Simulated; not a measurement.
Computed with an electronic-structure code on PBE0-D4/def2-TZVP structures; ΔE is electronic, products minus reactants. CCSD(T)/CBS adds triple-zeta CCSD(T) − MP2 to the extrapolated MP2 energy (def2 sets, frozen cores). This one scheme is used for every species. Functionals use def2-TZVPP. B3LYP here is the variant with VWN-RPA as its local correlation; programs differ in this. For Se outer-core shells are correlated without core-valence functions, which leaves a few kJ/mol of doubt a bond. Scalar relativity is left out up to krypton. One conformer a species, not always the lowest.

Reaction (ligand exchange at the Al–Se bond): `C[Se][AlH][OH]` + NH₃ → `[NH2][AlH][OH]` + `C[SeH]`

`C[Se][AlH][OH]`:

Z-matrix (Å, degrees):
```
C
Se 1 1.966
H 1 1.089 2 110.8
H 1 1.088 2 108.2 3 120.3
H 1 1.087 2 108.2 3 -120.3
Al 2 2.306 1 96.9 3 -0.7
O 6 1.691 2 121.5 1 -179.8
H 6 1.576 2 119.8 1 0.2
H 7 0.955 6 125.1 2 0.1
```

NH₃:

Cartesian coordinates in Å:
```
N 0.225 -0.001 -0.169
H 0.052 0.918 0.219
H -0.615 -0.279 -0.661
H 0.337 -0.637 0.611
```

`[NH2][AlH][OH]`:

Cartesian coordinates in Å:
```
N -1.042 -0.722 0.424
Al 0.368 0.307 0.189
O 0.929 0.486 -1.403
H -1.533 -1.206 -0.310
H -1.468 -0.906 1.317
H 1.061 1.021 1.416
H 1.684 1.022 -1.633
```

`C[SeH]`:

Z-matrix (Å, degrees):
```
C
Se 1 1.949
H 1 1.088 2 110.6
H 1 1.087 2 110.6 3 -123.3
H 1 1.089 2 106.0 3 118.4
H 2 1.468 1 95.4 3 61.7
```

```csv
level,ΔE (kJ/mol),difference from CCSD(T)/CBS
PBE-D4,30.9,4.0
r2SCAN-D4,25.7,-1.2
PBE0-D4,31.0,4.1
ωB97X-V,21.6,-5.3
ωB97M-V,22.3,-4.6
B2PLYP,20.0,-6.9
PBE,28.2,1.3
r2SCAN,25.0,-1.9
PBE0,28.5,1.6
B3LYP,17.3,-9.6
HF/def2-TZVPP,17.4,-9.5
MP2/def2-TZVPP,25.7,-1.2
CCSD/def2-TZVPP,20.9,-6.0
CCSD(T)/def2-TZVPP,23.4,-3.5
HF/CBS(def2),15.6,-11.3
MP2/CBS(def2),29.3,2.4
CCSD(T)/CBS,26.9,0
```

Largest T1 diagnostic among the species: 0.011.

The D4 term adds +4.4 kJ/mol with B3LYP and +2.5 kJ/mol with PBE0; it sums over pairs of atoms, weighted by their polarisabilities, and B3LYP, whose exchange is more repulsive, gets the larger term. In def2-TZVPP, CCSD(T) changes the Hartree–Fock value by +5.9 kJ/mol (the triples alone add +2.5 kJ/mol) and MP2 changes it by +8.3 kJ/mol.

CCSD(T)/CBS has its own doubt, a few kJ/mol and more with outer-core shells, so smaller differences from it don't rank the levels.

Wall times of runs on species here (4 to 9 atoms): PBE-D4/def2-TZVPP single point (4 runs), 1.1 to 2.3 s each on 2 to 4 threads; r2SCAN-D4/def2-TZVPP single point (4 runs), 1.4 to 3.9 s each on 2 to 4 threads; B97M-V/def2-TZVPP single point (3 runs), 1.2 to 6.5 s each on 2 threads; wB97M-V/def2-TZVPP single point (4 runs), 1.9 to 8.5 s each on 2 to 4 threads; PBE0-D4/def2-TZVP relaxation (4 runs), 2.4 to 19 s each on 2 to 4 threads; PBE0-D4/def2-TZVP vibrational analysis (3 runs), 7.5 to 62 s each on 2 threads. They ran on AMD EPYC 7R13 or Arm Neoverse V2 (where recorded). Some hosts were shared with other jobs. The program was a development build.
